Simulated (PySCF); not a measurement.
Calculation: TPSSh-D3(BJ)/def2-TZVP // TPSS-D3(BJ)/def2-SVP in PySCF. Isolated molecules, 0 K electronic values unless said otherwise. One relaxed conformer stands for a flexible species; it need not be the lowest. 

Reference species: [Cu(CO)(CH3)] (neutral, multiplicity 1).

```json
{
 "charge on the central atom (meta-Löwdin)": "0.53 e",
 "HOMO": "-6.03 eV",
 "coordination_number": "2"
}
```

Changed species: [Cu(CO)(OH)] (L = CO, X = OH; the reference has L = CO, X = CH3).

Task: What does the change do to the charge on the central atom (meta-Löwdin), HOMO and coordination number?

Result: the charge on the central atom (meta-Löwdin) goes up by 0.17 e, to 0.70 e; the HOMO decreases by 0.40 eV, to -6.43 eV; the coordination number is nearly the same.
